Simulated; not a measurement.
Species: Xe III. Configuration: [Kr] 4d10 5s2 5p4 (the NIST ground configuration).

Method: scalar-relativistic Kohn-Sham, PBE, spin-polarised, spherical densities, finite nucleus; open shells are filled with parallel spins first (spin-orbit coupling, left out, can overturn this in heavy ions); Fermi nuclear charge, rms radius 4.7859 fm; computed with a radial shooting solver on a logarithmic mesh with Libxc functionals.

Energy parts (eV):
part                       energy
total                 -202610.746
kinetic                213054.573
electron-nucleus      -489292.985
Hartree                 78687.032
exchange-correlation    -5059.367

Orbitals (lengths in bohr, moments of r in powers of bohr; r(max) is where P^2 peaks):
| orbital | occ. | eigenvalue (eV) | r(max) | <1/r> |
|---|---|---|---|---|
| 1s up | 1 | -34392.12 | 0.01716 | 58.10 |
| 1s down | 1 | -34392.04 | 0.01716 | 58.10 |
| 2s up | 1 | -5370.721 | 0.09696 | 13.33 |
| 2s down | 1 | -5370.680 | 0.09696 | 13.33 |
| 2p up | 3 | -4821.513 | 0.07780 | 12.73 |
| 2p down | 3 | -4821.440 | 0.07780 | 12.73 |
| 3s up | 1 | -1115.612 | 0.2789 | 4.792 |
| 3s down | 1 | -1115.537 | 0.2789 | 4.792 |
| 3p up | 3 | -938.2105 | 0.2729 | 4.553 |
| 3p down | 3 | -938.1252 | 0.2729 | 4.553 |
| 3d up | 5 | -675.1025 | 0.2259 | 4.311 |
| 3d down | 5 | -675.0206 | 0.2260 | 4.311 |
| 4s up | 1 | -218.8192 | 0.6610 | 1.952 |
| 4s down | 1 | -218.6430 | 0.6611 | 1.951 |
| 4p up | 3 | -162.6284 | 0.6932 | 1.791 |
| 4p down | 3 | -162.4469 | 0.6934 | 1.791 |
| 4d up | 5 | -80.7133 | 0.7479 | 1.514 |
| 4d down | 5 | -80.4414 | 0.7479 | 1.517 |
| 5s up | 1 | -39.9911 | 1.604 | 0.7303 |
| 5s down | 1 | -38.3920 | 1.592 | 0.7350 |
| 5p up | 3 | -27.3443 | 1.836 | 0.6185 |
| 5p down | 1 | -25.6863 | 1.830 | 0.6165 |
| 6s up | 0 | -11.6888 | 3.872 | 0.3087 |
| 6s down | 0 | -11.1124 | 3.921 | 0.3017 |

The highest occupied level is 5p down at -25.686 eV. For comparison, the ionisation energy in NIST's Atomic Spectra Database is 31.05 eV (semi-empirical). In exact Kohn-Sham theory the highest level is minus the ionisation energy, but local and semilocal functionals leave it too shallow, through self-interaction and a potential that decays too fast; potentials with the right tail come closer. The electron density at the nucleus is 2.807e+05 e/bohr^3 (large components only). The density falls to 0.001 e/bohr^3 at r = 3.86 bohr. The spin density at the nucleus is -2.001 e/bohr^3 (1s -0.404, 2s 0.109, 3s 0.081, 4s 0.295, 5s -2.083). Spin moment in Bohr magnetons: 2.

Timing: the run behind this took 0.23 s on one thread (processor not recorded).
